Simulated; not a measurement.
Program: an electronic-structure code.

The input (input.yaml):

```yaml
crystal:
  periodic: [false, false, false]
  atoms:
    - { symbol: Si, position_ang: [-0.036075, -0.051111, 0.002096] }
    - { symbol: "N", position_ang: [-0.06129, -0.380443, 1.753446] }
    - { symbol: H, position_ang: [-1.047542, -0.333941, 2.10474] }
    - { symbol: H, position_ang: [0.423795, 0.388457, 2.274604] }
    - { symbol: Si, position_ang: [2.155841, -0.03942, -0.574244] }
    - { symbol: H, position_ang: [2.756455, -1.345879, -0.443752] }
    - { symbol: H, position_ang: [2.326725, 0.380785, -1.945432] }
    - { symbol: H, position_ang: [2.905013, 0.87802, 0.252426] }
    - { symbol: Si, position_ang: [-1.079075, 1.840969, -0.682851] }
    - { symbol: H, position_ang: [-2.36532, 2.008161, -0.048201] }
    - { symbol: H, position_ang: [-0.286666, 3.007795, -0.372023] }
    - { symbol: H, position_ang: [-1.286474, 1.829443, -2.112405] }
    - { symbol: "N", position_ang: [-1.018953, -1.391112, -0.64279] }
    - { symbol: H, position_ang: [-0.558001, -2.304136, -0.41471] }
    - { symbol: H, position_ang: [-1.018733, -1.368489, -1.690504] }
basis:
  gaussian: { orbitals: STO-3G }
hamiltonian:
  xc: pbe0
  dispersion: d4
md:
  timestep: 1.0
  n_steps: 25
  ensemble: nvt_langevin
  initial_velocities: maxwell_boltzmann
  seed: 997171
  masses: [{ species: H, mass: 2.014 }]
```

Launched with:

```bash
$ dft run input.yaml --threads 1 --pin off --max-ram 2048MiB --backend cpu --events-out ev --progress --plain --runs-dir out
```

Task: Does this input run?

Result: The input was rejected before any iteration.

```
Error: invalid value for `md.temperature`: is required — the nvt_* ensembles, npt_langevin and the maxwell_boltzmann velocity draw need a target temperature in K
```

The PBE0-D4/STO-3G dynamics run behind this (15 atoms in its input) lasted 0.03 s of wall time on one thread of Intel Xeon Platinum 8488C (Sapphire Rapids). The host was shared with other jobs. The program was a development build.
